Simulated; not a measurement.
The numbers below are computed, except where a source is named.
Am4+, configuration [Xe] 4f14 5d10 5f6 6s1 6p6 (not the ground configuration). Level of theory: scalar-relativistic Kohn-Sham, PBE, spin-polarised, spherical densities, point nucleus; open shells are filled with parallel spins first (spin-orbit coupling, left out, can overturn this in heavy ions) (a radial shooting solver on a logarithmic mesh with Libxc functionals).

Unscreened Slater integrals over Kohn-Sham orbitals (eV). They are taken over the spin-up orbitals.

\begin{tabular}{lr}
integral & value \\ \hline
F0(5f,5f) & 20.779 \\
F2(5f,5f) & 10.441 \\
F4(5f,5f) & 6.8369 \\
F6(5f,5f) & 5.0236 \\
F0(5f,6p) & 16.883 \\
F2(5f,6p) & 7.6689 \\
G2(5f,6p) & 5.0460 \\
G4(5f,6p) & 3.7658 \\
F0(5f,6s) & 19.120 \\
G3(5f,6s) & 6.1459 \\
F0(5f,5d) & 24.088 \\
F2(5f,5d) & 11.525 \\
F4(5f,5d) & 7.4418 \\
G1(5f,5d) & 13.713 \\
G3(5f,5d) & 8.4844 \\
G5(5f,5d) & 6.0584 \\
F0(6p,6p) & 15.069 \\
F2(6p,6p) & 8.3014 \\
F0(6p,6s) & 16.324 \\
G1(6p,6s) & 10.232 \\
F0(6p,5d) & 18.263 \\
F2(6p,5d) & 6.2453 \\
G1(6p,5d) & 1.8401 \\
G3(6p,5d) & 1.7733 \\
F0(6s,6s) & 18.149 \\
F0(6s,5d) & 21.274 \\
G2(6s,5d) & 3.7351 \\
F0(5d,5d) & 29.704 \\
F2(5d,5d) & 15.749 \\
F4(5d,5d) & 10.741 \\
\end{tabular}

Derived for the open shells (J is the average intra-shell exchange parameter used in DFT+U). 5f: F4/F2 = 0.655, F6/F2 = 0.481, J = (286 F2 + 195 F4 + 250 F6)/6435 = 0.8664 eV.

The run behind this took 0.41 s of wall time on one thread (processor not recorded).
